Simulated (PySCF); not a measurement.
methylsilane (CH₆Si), singlet, geometry from GFN2-xTB; PBE0/6-31G*, IEF-PCM(water) in PySCF.

A correct input:

Input for PySCF:
```python
from pyscf import gto, scf, dft, solvent

mol = gto.M(
    atom='''
C    -0.012982    0.003921   -1.250229
Si    0.006698   -0.002023    0.645100
H    -0.011472   -1.007123   -1.648301
H    -0.896506    0.506413   -1.634364
H     0.856732    0.516187   -1.652539
H     0.004136    1.376816    1.139467
H    -1.179771   -0.700412    1.145246
H     1.210993   -0.687083    1.120463
''',
    basis='6-31g*',
    charge=0,
    spin=0,
    verbose=4,
)

mf = dft.RKS(mol)
mf.xc = 'pbe0'
mf = mf.PCM()
mf.with_solvent.method = 'IEF-PCM'
mf.with_solvent.eps = 78.3553
mf.kernel()
```

It converges to -331.00247 Eh.

Edit:
```diff
 mf.with_solvent.method = 'IEF-PCM'
-mf.with_solvent.eps = 78.3553
+mf.with_solvent.eps = 1.78
 mf.kernel()
```

Task: What happens when this is run?

Result: The optical dielectric constant of water was typed for the static one. The run ends without an error, but with the wrong result: -331.00192 Eh against -331.00247 Eh for the correct input (0.344 kcal/mol).

Edit:
```diff
 mf.with_solvent.method = 'IEF-PCM'
-mf.with_solvent.eps = 78.3553
+mf.with_solvent.eps = 'water'
 mf.kernel()
```

Task: What happens when this is run?

Result: Eps was given the solvent's name. The program stops before any SCF cycle: `TypeError: unsupported operand type(s) for -: 'str' and 'float'`.
